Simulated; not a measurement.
Trial structure: H2ISi (intended: SMILES [SiH2]I), every atom displaced at random, sigma 0.30 A.

```xyz
4

Si    -0.3985    -0.1835     0.3934
I      2.4299     0.0323    -0.5734
H     -1.1043     1.1627    -0.0922
H     -0.9272    -1.0115     0.2722
```
Charge 0, spin multiplicity 2.

Describe the outcome of relaxing it with PBE/def2-TZVP with def2 ECPs, unrestricted as run.

After 8 energy evaluations the energy has fallen by 6.17 eV and the intended bonds are there. The end point (Cs): minimum.

Final geometry:
```xyz
4

Si    -0.2040     0.0458     0.4709
I      2.0495     0.0290    -0.4905
H     -0.9739     1.1837    -0.1310
H     -0.8717    -1.2585     0.1506
```

At the end point <S²> = 0.75. Spin–orbit coupling is left out, which matters for heavy atoms. Bonds are judged by distance (1.2 times the sum of covalent radii, 1.32 for bridging hydrogen, 1.5 where pieces are held stiffly; atoms across a flat four-ring of two O, N, S or halogen bridges, and doubly bridged s-block atoms, are not joined).
